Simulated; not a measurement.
Values are calculated unless marked as measured or tabulated.
Species: the samarium ion Sm+. Configuration: [Kr] 4d10 4f(5/2: 6, 7/2: 0) 5s2 5p(1/2: 2, 3/2: 3) 6s2 (not the ground configuration).

Code: a radial shooting solver on a logarithmic mesh with Libxc functionals. Model: Dirac Kohn-Sham, relativistic LDA (MacDonald-Vosko exchange, VWN5 correlation), spin-unpolarised, spherical densities, finite nucleus; Fermi nuclear charge, rms radius 5.0819 fm.

Energy parts (eV):
| part | energy |
|---|---|
| total | -283231.72 |
| kinetic | 306066.65 |
| electron-nucleus | -693128.22 |
| Hartree | 109579.97 |
| exchange-correlation | -5750.11 |

Orbitals (lengths in bohr, moments of r in powers of bohr; <r^-3> diverges for s and p1/2; r(90%) holds 90 % of the orbital's charge):
| orbital | occ. | eigenvalue (eV) | <r^-3> | r(90%) |
|---|---|---|---|---|
| 1s1/2 | 2 | -46340.90 | - | 0.0413 |
| 2s1/2 | 2 | -7588.406 | - | 0.150 |
| 2p1/2 | 2 | -7202.405 | - | 0.133 |
| 2p3/2 | 4 | -6606.133 | 8822 | 0.142 |
| 3s1/2 | 2 | -1670.881 | - | 0.375 |
| 3p1/2 | 2 | -1503.046 | - | 0.368 |
| 3p3/2 | 4 | -1382.244 | 1842 | 0.386 |
| 3d3/2 | 4 | -1088.543 | 308.3 | 0.358 |
| 3d5/2 | 6 | -1062.160 | 276.4 | 0.363 |
| 4s1/2 | 2 | -339.9059 | - | 0.835 |
| 4p1/2 | 2 | -275.3624 | - | 0.866 |
| 4p3/2 | 4 | -248.7078 | 407.0 | 0.908 |
| 4d3/2 | 4 | -141.8922 | 57.19 | 1.00 |
| 4d5/2 | 6 | -137.1148 | 50.58 | 1.02 |
| 5s1/2 | 2 | -53.7278 | - | 2.01 |
| 5p1/2 | 2 | -36.0462 | - | 2.29 |
| 5p3/2 | 3 | -32.3286 | 56.15 | 2.42 |
| 4f5/2 | 6 | -13.6472 | 6.432 | 1.67 |
| 4f7/2 | 0 | -13.0918 | 6.204 | 1.70 |
| 6s1/2 | 2 | -10.0564 | - | 5.24 |

The highest occupied level is 6s1/2 at -10.056 eV. The configuration is held as typed, so some empty levels lie below it. The density falls to 0.001 e/bohr^3 at r = 4.93 bohr. The electron density at the nucleus is 5.264e+05 e/bohr^3.

Timing: the calculation behind this needed 0.14 s of wall time on one thread (processor not recorded).
